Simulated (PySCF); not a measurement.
From one molecule to another.

First species: C₅H₇FN₂.
Cartesian coordinates in Å at the GFN2-xTB level; atoms count from 1:
```
atom  x, y, z in Å
F1    -1.808   -0.823    1.546
C2    -1.966    0.001    0.462
C3    -1.002   -0.405   -0.656
N4     0.352   -0.028   -0.362
C5     1.201   -0.653    0.510
C6     2.347    0.085    0.512
N7     2.222    1.143   -0.332
C8     1.024    1.053   -0.833
H9    -1.771    1.022    0.805
H10   -3.005   -0.103    0.136
H11   -1.311    0.086   -1.581
H12   -1.057   -1.490   -0.788
H13    0.915   -1.537    1.042
H14    3.253   -0.078    1.060
H15    0.600    1.735   -1.543
```

Second species: C5H10NOP.
SMILES: `C(C#N)[P@@H](C(C)C)=O`

Levels: CAM-B3LYP/def2-SVPD for dipole moment, HOMO energy, LUMO energy, HOMO–LUMO gap, static isotropic polarisability and electronic spatial extent ⟨r²⟩ about the centre of nuclear charge; TDDFT CAM-B3LYP/def2-SVPD for lowest singlet excitation; TDA CAM-B3LYP/def2-SVPD for lowest triplet excitation (Tamm–Dancoff); GFN2-xTB for rotational constant A and rotational constant C. Geometries: GFN2-xTB. Each structure is a single optimised conformer of the isolated species, non-relativistic unless stated. Electronic properties by PySCF.

Dipoles, sizes and rotational constants follow the conformer. The torsions of the flexible species, by atom-mapped SMILES:
- `[F:1][CH2:2][CH2:3][n:4]1[cH:5][cH:6][n:7][cH:8]1`: F1–C2–C3–N4 -74°, C2–C3–N4–C5 76°
- `[CH3:1][CH:2]([CH3:3])[P@@H:4](=[O:5])[CH2:6][C:7]#[N:8]`: C1–C2–P4–O5 61°, C2–P4–C6–C7 46°

```
                                                         property   column X    column Y
                                                    dipole moment     4.08 D      0.89 D
                                                      HOMO energy   -7.99 eV    -9.60 eV
                                                      LUMO energy    1.00 eV     0.90 eV
                                                    HOMO–LUMO gap    8.99 eV    10.50 eV
                                        lowest singlet excitation    6.36 eV     7.32 eV
                         lowest triplet excitation (Tamm–Dancoff)    4.55 eV     6.33 eV
                                  static isotropic polarisability    70.4 au     87.4 au
electronic spatial extent ⟨r²⟩ about the centre of nuclear charge  978 bohr²  1245 bohr²
                                            rotational constant A  4.989 GHz   2.314 GHz
                                            rotational constant C  1.187 GHz   1.021 GHz
```

Problem. Which column belongs to which species?

Solution. Column X is the first species and column Y the second. The first has 15 atoms and 60 electrons, the second 18 and 70.

Problem. How does each property change from the first species to the second?

Solution. dipole moment -3.19 D; HOMO energy -1.61 eV; LUMO energy -0.10 eV; HOMO–LUMO gap +1.51 eV; lowest singlet excitation +0.96 eV; lowest triplet excitation (Tamm–Dancoff) +1.78 eV; static isotropic polarisability +17.0 au; electronic spatial extent ⟨r²⟩ about the centre of nuclear charge +267 bohr²; rotational constant A -2.675 GHz; rotational constant C -0.166 GHz.

On the first: The vertical singlet–triplet gap S1 − T1 is 1.81 eV (TDDFT singlet less Tamm–Dancoff triplet; S1: HOMO→LUMO, weight 0.61; T1: HOMO→LUMO+1, weight 0.51). The principal polarisabilities are 52.8, 73.1 and 85.2 au; their mean is the isotropic value.

On the second: The polarisability is 12.95 Å³ as a volume (1 au = 0.148185 Å³), or 1.25 au for each of the 70 electrons. The principal polarisabilities are 77.8, 87.6 and 96.9 au; their mean is the isotropic value.

Of two timed runs behind this (TDDFT CAM-B3LYP/def2-SVPD; inputs of 15 to 18 atoms), the shorter took 86 s of wall time and the longer 2.2 min, on one thread of Arm Neoverse V1 (where recorded). Some hosts were shared, so the times are rough.
